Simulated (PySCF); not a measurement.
Structure problem from calculated spectra and properties.

Formula: C4H8ClFO2S.

| Quantity | Value |
| --- | --- |
| 13C NMR | chemical shifts (computed TMS as zero) by class: 90.6 (1 C), 81.2 (1 C), 23.6 (1 C), 15.6 (1 C) ppm [GIAO PBE0/pcSseg-1] |
| NMR, other nuclei | isotropic shieldings of nuclei other than C and H, by class: 22 (1 O), 49 (1 O), 382 (1 F), 143 (1 S), 378 (1 Cl) ppm [GIAO PBE0/pcSseg-1] |
| Rotational structure | rotational constants A, B, C: 2.052, 0.852, 0.708 GHz [GFN2-xTB] |
| 1H NMR | chemical shifts (computed TMS as zero) by class: 4.79 (1 H), 3.27 (1 H), 1.84 (3 H), 1.71 (3 H) ppm [GIAO PBE0/pcSseg-1] |
| Dipole | 2.49 D [PBE0/pcSseg-1] |

The electronic properties come from PySCF, for the isolated species, density fitting. Levels stand in brackets. Geometry: GFN2-xTB, one conformer, isolated molecule. Each NMR value is the plain mean over a class of atoms that symmetry, rotation or inversion makes alike.

Problem. What is the compound? Reason from the data.

Solution. Numbering: `[CH3:1][C@@H:2]([F:3])[C@H:4]([CH3:5])[S:6](=[O:7])(=[O:8])[Cl:9]`. 4 carbons fall into 4 classes; from least to most shielded: sp3 C–F carbon [C2] (90.6 ppm), sp3 carbon bound to sulfur [C4] (81.2 ppm), methyl carbon [C1] (23.6 ppm), methyl carbon [C5] (15.6 ppm). Hydrogen classes from least to most shielded: 1 H on an sp3 C–F carbon, C2 (4.79 ppm), 1 H on an sp3 carbon bound to sulfur, C4 (3.27 ppm), 3 H on a methyl carbon, C5 (1.84 ppm), 3 H on a methyl carbon, C1 (1.71 ppm, a mean of values up to 0.6 ppm apart in this geometry). The other shieldings belong to: 22 ppm, sulfonyl oxygen [O7]; 49 ppm, sulfonyl oxygen [O8]; 382 ppm, alkyl fluorine [F3]; 143 ppm, sulfonyl sulfur [S6]; 378 ppm, chlorine bonded to S [Cl9]. The optimised geometry has point group C1 and is an asymmetric top. Structure: `C[C@@H](F)[C@H](C)S(=O)(=O)Cl`. Computed isomers that give other values at the same levels: `CC(C)[C@@H](F)S(=O)(=O)Cl` (13C chemical shifts (computed TMS as zero) by class: 119.7 (1 C), 33.3 (1 C), 19.8 (1 C), 18.6 (1 C) ppm); `CC(C)(CF)S(=O)(=O)Cl` (13C chemical shifts (computed TMS as zero) by class: 86.2 (1 C), 80.6 (1 C), 19.8 (2 C) ppm); `CC[C@](C)(F)S(=O)(=O)Cl` (13C chemical shifts (computed TMS as zero) by class: 123.7 (1 C), 31.0 (1 C), 20.1 (1 C), 9.8 (1 C) ppm). The assignments are read from this structure; whether some other isomer fits the data as well wasn't checked. The mirror image fits equally.

Conformer computed: `[CH3:1][C@@H:2]([F:3])[C@H:4]([CH3:5])[S:6](=[O:7])(=[O:8])[Cl:9]`: C1–C2–C4–C5 -176°, C2–C4–S6–O7 -78°.

Run times: 4 timed runs behind this (PBE0/pcSseg-1 NMR shielding; inputs of 17 atoms) needed 38 s to 2.4 min of wall time each, on one thread of Arm Neoverse N1 or Arm Neoverse V1 (where recorded). Some hosts were shared with other jobs, which can slow a run.
